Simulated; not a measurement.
Gas-phase electronic energies from the program, PBE0-D4/def2-TZVP geometries. CCSD(T)/CBS is the MP2 limit (def2-TZVPP, def2-QZVPP) plus CCSD(T) − MP2 in def2-TZVPP, frozen cores. Functionals use def2-TZVPP. B3LYP here is the variant with VWN-RPA as its local correlation; programs differ in this. For Ge, Se outer-core shells are correlated without core-valence functions, which leaves a few kJ/mol of doubt a bond. Scalar relativity is left out up to krypton. Each species was taken in one conformer, which may not be the lowest.

Reaction (formal exchange of groups at the Se–Ge bond): `O=[CH][GeH2][SeH]` + `B1[SiH2]S1` → `[SeH][SiH]1BS1` + `O=[CH][GeH3]`

Q: Is it downhill or uphill in electronic energy at CCSD(T)/CBS, and by how much? (An estimate is asked.)

A: the program gave: Downhill: ΔE = -0.06 eV.

Q: What do these levels give: B3LYP-D4, PBE0, B3LYP, HF/CBS(def2), MP2/CBS(def2), CCSD/CBS(def2)? (Best estimate.)

A: The calculation gave: B3LYP-D4 -0.03, PBE0 -0.05, B3LYP 0.00, HF/CBS(def2) 0.04, MP2/CBS(def2) -0.07, CCSD/CBS(def2) -0.04 eV.

Largest T1 diagnostic among the species: 0.017.

In def2-TZVPP, CCSD(T) changes the Hartree–Fock value by −0.08 eV (the triples alone add −0.01 eV) and MP2 changes it by −0.09 eV.

Wall times of runs on species here (6 to 8 atoms): PBE0-D4/def2-TZVPP single point (4 runs), 2.1 to 4.2 s each on 2 to 4 threads; PBE0-D4/def2-TZVP vibrational analysis (3 runs), 49 s to 2.3 min each on 2 threads. They ran on various Arm Neoverse and Intel Xeon processors. The hosts were shared with other jobs. The program was a development build.
